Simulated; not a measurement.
Reaction (redistribution): `CO[SiH2][SiH2]O` + `[SiH3]C[Se][SiH3]` → `CO[SiH2]C[SiH3]` + `O[SiH2][Se][SiH3]`

Isolated molecules relaxed with PBE0-D4/def2-TZVP; ΔE leaves out vibrations. CCSD(T)/CBS adds triple-zeta CCSD(T) − MP2 to the extrapolated MP2 energy (def2 sets, frozen cores). Functionals use def2-TZVPP. For Se outer-core shells are correlated without core-valence functions, which leaves a few kJ/mol of doubt a bond. Scalar relativity is left out up to krypton. One conformer a species, not always the lowest.

`CO[SiH2][SiH2]O`:

Z-matrix (Å, degrees):
```
C
O 1 1.411
H 1 1.096 2 111.2
H 1 1.091 2 108.5 3 -119.4
H 1 1.096 2 111.2 3 121.3
Si 2 1.660 1 122.7 3 -60.7
Si 6 2.353 2 99.1 1 179.8
H 6 1.493 2 110.1 1 -58.7
H 6 1.493 2 110.0 1 58.5
O 7 1.652 6 104.1 2 -2.6
H 7 1.488 6 112.5 2 -121.9
H 7 1.489 6 112.2 2 116.9
H 10 0.962 7 113.3 6 2.5
```

`[SiH3]C[Se][SiH3]`:

Cartesian coordinates in Å:
```
Si -1.496 0.664 -0.955
C -0.123 1.240 0.186
Se 1.614 0.497 -0.382
Si 1.478 -1.487 0.712
H -2.803 1.231 -0.518
H -1.207 1.121 -2.337
H -1.585 -0.818 -0.929
H -0.296 0.978 1.231
H 0.000 2.323 0.137
H 2.793 -2.143 0.509
H 1.232 -1.250 2.159
H 0.393 -2.356 0.188
```

`CO[SiH2]C[SiH3]`:

Cartesian coordinates in Å:
```
C 0.214 -1.508 -2.581
O -0.285 -1.208 -1.299
Si 0.284 0.049 -0.403
C -0.650 0.074 1.199
Si -0.155 1.440 2.380
H 1.284 -1.746 -2.551
H -0.322 -2.378 -2.963
H 0.063 -0.674 -3.277
H 0.094 1.329 -1.146
H 1.747 -0.121 -0.161
H -0.509 -0.891 1.699
H -1.718 0.171 0.977
H 1.282 1.319 2.743
H -0.961 1.373 3.629
H -0.370 2.772 1.755
```

`O[SiH2][Se][SiH3]`:

```xyz
10

O     0.548    2.283    0.800
Si    0.641    1.276   -0.491
Se    1.467   -0.778    0.052
Si   -0.589   -1.757    0.124
H     0.142    1.945    1.600
H     1.570    1.928   -1.436
H    -0.694    1.052   -1.109
H    -1.180   -1.870   -1.232
H    -0.394   -3.107    0.706
H    -1.511   -0.972    0.986
```

CCSD(T)/CBS gives -150.5 kJ/mol.

Question: Another level gave -154.8 kJ/mol. Which?
A. CCSD/def2-TZVPP
B. ωB97M-V/def2-TZVPP
C. PBE/def2-TZVPP
D. HF/def2-TZVPP

Answer: B. ωB97M-V -154.8, CCSD/def2-TZVPP -148.4, PBE -136.5, HF/def2-TZVPP -159.2 kJ/mol.

Largest T1 diagnostic among the species: 0.012.

From PBE to PBE0 (25 % exact exchange), in def2-TZVPP and without D4, ΔE moves by −9.3 kJ/mol.

CCSD(T)/CBS has its own doubt, a few kJ/mol and more with outer-core shells, so smaller differences from it don't rank the levels.

Wall-clock times of runs on species here (10 to 15 atoms): PBE0-D4/def2-TZVPP single point (4 runs), 1.9 to 4.4 s each on 2 to 4 threads, plus one NVIDIA H100 GPU for one of the runs; B97M-V/def2-TZVPP single point, 6.5 s on 4 threads; wB97M-V/def2-TZVPP single point (4 runs), 3.8 to 14 s each on 2 to 4 threads, plus one NVIDIA H100 GPU for one of the runs; PBE0-D4/def2-TZVP relaxation (3 runs), 7.5 to 26 s each on 2 to 4 threads, plus one NVIDIA H100 GPU for one of the runs; CCSD(T)/def2-TZVPP single point (4 runs), 4.4 s to 3.4 min each on 2 to 4 threads, plus one NVIDIA H100 GPU for one of the runs; PBE0-D4/def2-TZVP vibrational analysis, 2.4 min on 4 threads. They ran on various AMD EPYC and Intel Xeon processors. The hosts and some GPUs were shared, and the program was a development build.
